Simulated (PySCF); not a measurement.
PySCF was given this input:
```python
from pyscf import gto, scf, mp

mol = gto.M(
    atom='''
C    -1.44691649   -1.38485072    0.44240738
Si    0.04137962   -0.28869987    0.10930196
C     1.77817706   -0.92630856    0.43259904
Cl   -0.21902998    1.52814197   -0.57855555
H    -1.38433811   -1.87347015    1.41570989
H    -1.52919804   -2.18252101   -0.29754036
H    -2.38007361   -0.81884293    0.41370956
H     2.53630916   -0.27119096   -0.00102202
H     1.98501940   -0.99768171    1.50156720
H     1.92891287   -1.92595283    0.02275415
''',
    basis='pcseg-0',
    charge=1,
    verbose=4,
)

mf = scf.RHF(mol)
mf.kernel()

pt = mp.MP2(mf, frozen=12)
pt.kernel()
print('E(MP2) = %.10f' % pt.e_tot)
```

Task: Give the SCF-reference HOMO-LUMO gap at the level MP2/pcseg-0 (PySCF).

Result: 12.72 eV

Task: Predict the number of basis functions from MP2/pcseg-0.

Result: 56

Task: What is the computed SCF-reference Mulliken (on the basis functions themselves) charges in atom order (MP2/pcseg-0)?

Result: C1 -1.33, Si2 1.80, C3 -1.33, Cl4 -0.26, H5 0.35, H6 0.36, H7 0.35, H8 0.35, H9 0.36, H10 0.35

Task: Give the MP2 correlation energy at the level MP2/pcseg-0.

Result: -0.2762 Eh

Task: What is the computed SCF-reference HOMO energy (MP2/pcseg-0)?

Result: -18.03 eV
